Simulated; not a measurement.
Calculated with an electronic-structure code (gas phase, PBE0-D4/def2-TZVP geometries, no zero-point term in ΔE). CBS: MP2 limit from def2 TZ/QZ plus the TZ coupled-cluster correction, frozen cores. This one scheme is used for every species. DFT in def2-TZVPP. B3LYP here is the variant with VWN-RPA as its local correlation; programs differ in this. For Se outer-core shells are correlated without core-valence functions, which leaves a few kJ/mol of doubt a bond. Scalar relativity is left out up to krypton. One conformer a species, not always the lowest. Close contacts that the SMILES don't draw, and that count in the energies: Se···B 2.25 Å in `B[SiH](F)[SeH]`.

Reaction (cleavage of the Si–B bond): `B[SiH](F)[SeH]` + NH₃ → `N[SiH](F)[SeH]` + BH₃

Problem. Is it downhill or uphill in electronic energy at CCSD(T)/CBS, and by how much? (Best estimate.)

Solution. The program gave: Downhill: ΔE = -69.5 kJ/mol.

Problem. What do these levels give: ωB97X-V, PBE, B3LYP, CCSD/def2-TZVPP, HF/def2-QZVPP, MP2/def2-QZVPP? (Estimate.)

Solution. Computed: ωB97X-V -71.5, PBE -25.0, B3LYP -69.4, CCSD/def2-TZVPP -77.6, HF/def2-QZVPP -139.7, MP2/def2-QZVPP -70.2 kJ/mol.

Largest T1 diagnostic among the species: 0.011.

In def2-TZVPP, CCSD(T) changes the Hartree–Fock value by +71.2 kJ/mol (the triples alone add +10.9 kJ/mol) and MP2 changes it by +69.9 kJ/mol. From PBE to PBE0 (25 % exact exchange), in def2-TZVPP and without D4, ΔE moves by −19.2 kJ/mol.

Wall times of runs on species here (4 to 8 atoms): PBE0-D4/def2-TZVPP single point (4 runs), 0.45 to 2.9 s each; CCSD(T)/def2-TZVPP single point (4 runs), 0.85 to 99 s each. They ran on 2 to 4 threads of AMD EPYC 7R13 or Arm Neoverse V1 (where recorded). Some hosts were shared with other jobs. The program was a development build.
